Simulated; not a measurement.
Calculated with an electronic-structure code (gas phase, PBE0-D4/def2-TZVP geometries, no zero-point term in ΔE). CBS: MP2 limit from def2 TZ/QZ plus the TZ coupled-cluster correction, frozen cores. DFT in def2-TZVPP. HSE06 is defined as in plane-wave codes. def2 core potentials past Kr. For Mo outer-core shells are correlated without core-valence functions, which leaves a few kJ/mol of doubt a bond. Each species was taken in one conformer, which may not be the lowest.

Reaction (formal exchange of groups at a Mo–O bond): `C[O][Mo](=[O])(=[O])[O]C` + `OC(F)Cl` → `C[O][Mo](=[O])(=[O])[F]` + `COC(O)Cl`

`C[O][Mo](=[O])(=[O])[O]C`:

Z-matrix (Å, degrees):
```
C
O 1 1.408
H 1 1.094 2 111.3
H 1 1.093 2 109.2 3 120.6
H 1 1.093 2 108.9 3 -120.5
Mo 2 1.853 1 134.9 3 -8.2
O 6 1.682 2 109.0 1 12.1
O 6 1.682 2 109.5 1 132.1
O 6 1.853 2 110.1 1 -108.0
C 9 1.408 6 134.9 2 -108.0
H 10 1.093 9 109.2 6 112.5
H 10 1.094 9 111.3 6 -8.1
H 10 1.093 9 108.9 6 -128.6
```

`OC(F)Cl`:

Cartesian coordinates in Å:
```
O -0.772 -0.504 -0.646
C 0.335 -0.021 -0.051
F 0.638 -0.715 1.074
Cl 0.158 1.698 0.433
H -1.530 -0.375 -0.063
H 1.170 -0.083 -0.747
```

`C[O][Mo](=[O])(=[O])[F]`:

Cartesian coordinates in Å:
```
C -1.226 -0.646 0.722
O -0.600 0.148 -0.260
Mo 1.105 0.656 -0.717
O 2.166 0.058 0.430
O 1.210 2.326 -0.698
F 1.538 0.005 -2.392
H -1.855 -0.006 1.346
H -0.486 -1.153 1.346
H -1.852 -1.388 0.223
```

`COC(O)Cl`:

Z-matrix (Å, degrees):
```
C
O 1 1.417
H 1 1.088 2 106.5
H 1 1.096 2 110.9 3 -118.6
H 1 1.094 2 111.5 3 119.5
C 2 1.376 1 112.7 3 179.0
Cl 6 1.796 2 105.7 1 -165.9
O 6 1.369 2 113.8 1 71.6
H 6 1.094 2 112.4 1 -49.9
H 8 0.965 6 108.0 2 57.8
```

```
             level  ΔE (eV)
          HSE06-D4    -0.27
      CAM-B3LYP-D4    -0.28
           r2SCANh    -0.29
           r2SCAN0    -0.29
     CCSD/def2-SVP    -0.26
     HF/def2-TZVPP    -0.28
    MP2/def2-TZVPP    -0.31
SCS-MP2/def2-TZVPP    -0.31
```

Q: What does CCSD(T)/CBS give? (Best estimate.)

A: the program gave: -0.30 eV. The listed levels differ from it by 0.03, 0.02, 0.01, 0.01, 0.04, 0.02, -0.01, -0.01 eV.

Q: What do rigid-rotor, harmonic-oscillator terms from PBE0-D4/def2-TZVP frequencies (298.15 K, 1 bar) make of the CCSD(T)/CBS value? (Estimate.)

A: the program gave: ΔZPE = +0.02 eV, ΔH = -0.29 eV, ΔS = -13 J/(mol·K), ΔG = -0.25 eV. Modes under 50 cm⁻¹ make the entropy rough.

Largest T1 diagnostic among the species: 0.024, so the coupled-cluster value is less sure than usual.

At CCSD(T), def2-SVP lies +0.06 eV from the extrapolated value and def2-TZVPP +0.02 eV. Leaving LDA and LC-ωPBE aside and taking each functional with its dispersion term where it has one, the values, not all of them listed here, spread over 0.09 eV, from ωB97X-V to BLYP-D4.

CCSD(T)/CBS has its own doubt, a few kJ/mol and more with outer-core shells, so smaller differences from it don't rank the levels.

Wall times of runs on species here (6 to 13 atoms): LC-wPBE/def2-TZVPP single point (3 runs), 1.6 to 11 s each on 2 to 4 threads, plus one NVIDIA H100 GPU for one of the runs; CAM-B3LYP-D4/def2-TZVPP single point (4 runs), 1.9 to 6.5 s each on 2 to 4 threads, plus one NVIDIA H100 GPU for one of the runs; wB97X-V/def2-TZVPP single point (4 runs), 4.7 to 11 s each on 2 to 4 threads, plus one NVIDIA H100 GPU for one of the runs; PBE0-D4/def2-TZVP vibrational analysis (4 runs), 47 s to 2.7 min each on 2 to 4 threads, plus one NVIDIA H100 GPU for one of the runs. They ran on various AMD EPYC and Arm Neoverse processors. The hosts and some GPUs were shared, so the times are rough. The program was a development build.
